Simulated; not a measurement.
Trimethylsilanol + `[Li][OH]` → `[Li][O][Si](C)(C)C` + H₂O  (ligand exchange at the Si–O bond)

Calculated with an electronic-structure code (gas phase, PBE0-D4/def2-TZVP geometries, no zero-point term in ΔE). CCSD(T)/CBS is the MP2 limit (def2-TZVPP, def2-QZVPP) plus CCSD(T) − MP2 in def2-TZVPP, frozen cores. This one scheme is used for every species. DFT in def2-TZVPP. For Li outer-core shells are correlated without core-valence functions, which leaves a few kJ/mol of doubt a bond. One conformer a species, not always the lowest.

`C[Si](C)(C)O`:

Cartesian coordinates in Å:
```
C -1.072 -0.691 1.229
Si 0.277 -0.035 0.112
C 0.068 -0.758 -1.600
C 0.250 1.825 0.058
O 1.771 -0.421 0.723
H -1.047 -1.783 1.290
H -2.061 -0.407 0.858
H -0.967 -0.297 2.243
H 0.111 -1.851 -1.582
H 0.852 -0.403 -2.273
H -0.898 -0.476 -2.029
H -0.701 2.194 -0.335
H 1.050 2.207 -0.581
H 0.390 2.245 1.057
H 1.978 -1.349 0.829
```

`[Li][OH]`:

```xyz
3

Li    1.164    0.562    0.433
O    -0.177   -0.086   -0.066
H    -0.987   -0.476   -0.367
```

`[Li][O][Si](C)(C)C`:

```xyz
15

Li   -0.416   -1.454   -3.191
O    -0.226   -0.789   -1.731
Si   -0.037   -0.128   -0.281
C    -1.151   -0.948    0.997
C    -0.455    1.708   -0.304
C     1.739   -0.297    0.323
H    -2.204   -0.850    0.717
H    -1.027   -0.501    1.989
H    -0.928   -2.015    1.082
H    -0.329    2.165    0.682
H     0.188    2.246   -1.006
H    -1.492    1.867   -0.615
H     2.433    0.194   -0.365
H     1.875    0.152    1.311
H     2.029   -1.350    0.392
```

H₂O:

Cartesian coordinates in Å:
```
O -0.254 -0.060 0.288
H -0.196 0.705 -0.287
H 0.450 -0.644 -0.001
```

```csv
level,ΔE (kJ/mol)
r2SCAN0-D4,-35.7
revPBE,-28.6
```

Problem. What does CCSD(T)/CBS give? (An estimate is asked.)

Solution. Computed: -38.8 kJ/mol. The listed levels differ from it by 3.1, 10.2 kJ/mol.

Problem. What do rigid-rotor, harmonic-oscillator terms from PBE0-D4/def2-TZVP frequencies (298.15 K, 1 bar) make of the CCSD(T)/CBS value? (An estimate is asked.)

Solution. The calculation gave: ΔZPE = -2.0 kJ/mol, ΔH = -39.2 kJ/mol, ΔS = -6 J/(mol·K), ΔG = -37.4 kJ/mol.

Largest T1 diagnostic among the species: 0.013.

From BLYP to BHLYP (50 % exact exchange), in def2-TZVPP and without D4, ΔE moves by −6.0 kJ/mol. Leaving LDA and LC-ωPBE aside and taking each functional with its dispersion term where it has one, the values, not all of them listed here, spread over 6.2 kJ/mol, from PBE-QIDH to BLYP-D4. The D4 term adds −3.6 kJ/mol with B3LYP and −2.1 kJ/mol with PBE0; it sums over pairs of atoms, weighted by their polarisabilities, and B3LYP, whose exchange is more repulsive, gets the larger term.

B3LYP here is the variant with VWN-RPA as its local correlation; programs differ in this.

CCSD(T)/CBS has its own doubt, a few kJ/mol and more with outer-core shells, so smaller differences from it don't rank the levels.

Wall-clock times of runs on species here (3 to 15 atoms): CCSD(T)/def2-QZVPP single point (2 runs), 1.4 to 3.2 s each on 2 threads; CCSD(T)/def2-TZVPP single point (4 runs), 0.3 to 17 s each on 2 threads, plus one NVIDIA H100 GPU for 2 of the runs; r2SCAN0-D4/def2-TZVPP single point (4 runs), 0.4 to 13 s each on 2 threads, plus one NVIDIA H100 GPU for one of the runs; LC-wPBE/def2-TZVPP single point (3 runs), 0.71 to 7 s each on 2 threads, plus one NVIDIA H100 GPU for one of the runs; PBE0-D4/def2-TZVP relaxation (4 runs), 0.8 to 28 s each on 2 threads, plus one NVIDIA H100 GPU for 2 of the runs; PBE0-D4/def2-TZVP vibrational analysis (4 runs), 0.8 s to 3.7 min each on 2 threads, plus one NVIDIA H100 GPU for 2 of the runs. The processor was AMD EPYC 7R13 (where recorded). Some hosts and some GPUs were shared with other jobs. The program was a development build.
